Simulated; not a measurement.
`C[Si@H](N)[Si@@H](N)F`. Charge 0, multiplicity 1. All single points use the PBE0-D4/def2-TZVP geometry. It is one conformer, not always the lowest.

```xyz
15

C    -1.720   -0.817    0.774
Si   -0.587    0.645    0.505
N    -0.894    1.275   -1.084
Si    1.659   -0.016    0.426
N     1.789   -0.995   -0.961
F     2.582    1.311    0.369
H    -1.562   -1.250    1.765
H    -2.770   -0.516    0.709
H    -1.535   -1.593    0.028
H    -0.818    1.622    1.618
H    -1.853    1.414   -1.367
H    -0.331    2.048   -1.406
H     2.193   -0.791    1.576
H     1.255   -0.772   -1.786
H     2.594   -1.563   -1.167
```

Task: What is the dipole moment at PBE/def2-TZVPP? (Best estimate.)

Result: Computed: 2.32 D, with components (-1.46, -0.78, -1.63) D in this frame, pointing from negative to positive charge.

Task: And with r2SCAN, B3LYP, ωB97M-V? (Estimate.)

Result: The calculation gave: r2SCAN 2.32 D, B3LYP 2.26 D, ωB97M-V 2.27 D.

Task: Give the Mulliken charges with PBE, r2SCAN, B3LYP in def2-TZVPP. (Estimate.)

Result: The calculation gave: 
| atom | PBE | r2SCAN | B3LYP |
| --- | --- | --- | --- |
| C1 | -0.37 | -0.30 | -0.38 |
| Si2 | 0.27 | 0.36 | 0.36 |
| N3 | -0.40 | -0.46 | -0.42 |
| Si4 | 0.47 | 0.58 | 0.56 |
| N5 | -0.37 | -0.44 | -0.39 |
| F6 | -0.29 | -0.34 | -0.34 |
| H7 | 0.11 | 0.08 | 0.10 |
| H8 | 0.10 | 0.07 | 0.09 |
| H9 | 0.11 | 0.08 | 0.11 |
| H10 | -0.11 | -0.13 | -0.12 |
| H11 | 0.14 | 0.14 | 0.12 |
| H12 | 0.15 | 0.16 | 0.14 |
| H13 | -0.11 | -0.12 | -0.12 |
| H14 | 0.15 | 0.16 | 0.14 |
| H15 | 0.15 | 0.16 | 0.14 |

B3LYP here is the variant with VWN-RPA as its local correlation; programs differ in this.

Wall times of runs on this molecule (15 atoms): PBE0-D4/def2-TZVPP single point, 2 s; wB97M-V/def2-TZVPP single point, 3.9 s; PBE0-D4/def2-TZVP relaxation, 33 s. They ran on one NVIDIA H100 GPU, with 2 threads of AMD EPYC 7R13. The hosts and some GPUs were shared, and the program was a development build.
